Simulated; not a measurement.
The numbers below are computed, except where a source is named.
Species: Lv I. Configuration: [Rn] 5f14 6d10 7s2 7p4 (a chosen configuration; the ground configuration is not known).

Level of theory: scalar-relativistic Kohn-Sham, SCAN, spin-unpolarised, spherical densities, finite nucleus; meta-GGA in the generalised Kohn-Sham scheme; Fermi nuclear charge, rms radius 6.12 fm (estimated from 0.836 A^(1/3) + 0.57 fm) (a radial shooting solver on a logarithmic mesh with Libxc functionals).

Energy parts (eV):
part                       energy
total                 -1405549.88
kinetic                1924782.65
electron-nucleus      -3803179.04
Hartree                 492748.11
exchange-correlation    -19901.59

Orbitals (lengths in bohr, moments of r in powers of bohr):
orbital	occ.	eigenvalue (eV)	<r^2>	<1/r>
1s	2	-212195.7	0.0001233	206.4
2s	2	-44055.82	0.001782	48.70
2p	6	-32174.69	0.001943	32.98
3s	2	-11940.25	0.01170	17.14
3p	6	-8781.849	0.01455	12.94
3d	10	-7004.768	0.01255	11.53
4s	2	-3491.696	0.05223	7.444
4p	6	-2470.932	0.06785	5.911
4d	10	-1793.216	0.07348	5.259
4f	14	-1184.651	0.06589	4.879
5s	2	-946.1222	0.1994	3.528
5p	6	-604.8018	0.2716	2.843
5d	10	-353.6519	0.3444	2.439
6s	2	-190.2663	0.7935	1.641
5f	14	-126.6133	0.4723	2.022
6p	6	-94.7969	1.236	1.254
6d	10	-26.8229	2.244	0.9204
7s	2	-21.4898	4.341	0.6573
7p	4	-5.3817	10.57	0.4128

The highest occupied level is 7p at -5.382 eV. The density falls to 0.001 e/bohr^3 at r = 4.92 bohr.

The calculation behind this needed 3.2 s of wall time on one thread (processor not recorded).
